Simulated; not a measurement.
```yaml
crystal:
  periodic: [false, false, false]
  atoms:
    - {symbol: N, position_ang: [-1.026109, -0.071038, -0.679614]}
    - {symbol: Sn, position_ang: [0.585832, 0.966366, 0.047484]}
    - {symbol: O, position_ang: [1.241640, -0.827838, 0.599642]}
    - {symbol: Sb, position_ang: [-0.296691, -1.891602, -0.050821]}
    - {symbol: H, position_ang: [-1.188193, -0.012131, -1.678896]}
    - {symbol: D, position_ang: [0.233167, 1.937683, 1.404009]}
    - {symbol: H, position_ang: [1.593694, 1.735418, -1.098970]}
    - {symbol: H, position_ang: [-1.143332, -1.836859, 1.457177]}
basis:
  gaussian: {orbitals: x2c-TZVPPall}
hamiltonian: {xc: {name: r2SCAN0}}
output: {forces: true}
```

```sh
$ dft run in.yaml --threads 4 --pin off --events-out ev --progress --plain --max-ram 10444MiB
```

It prints (some lines left out):

```
Error: YAML parse error: error: line 9 column 16: `D` is not an element symbol (H … Og, case-exact)
 7 |     - {symbol: Sb, position_ang: [-0.296691, -1.891602, -0.050821]}
 8 |     - {symbol: H, position_ang: [-1.188193, -0.012131, -1.678896]}
 9 |     - {symbol: D, position_ang: [0.233167, 1.937683, 1.404009]}
10 |     - {symbol: H, position_ang: [1.593694, 1.735418, -1.098970]}
11 |     - {symbol: H, position_ang: [-1.143332, -1.836859, 1.457177]}
```

Q: Something in this input is off. What?

A: An element symbol is wrong. The input was rejected before any iteration.
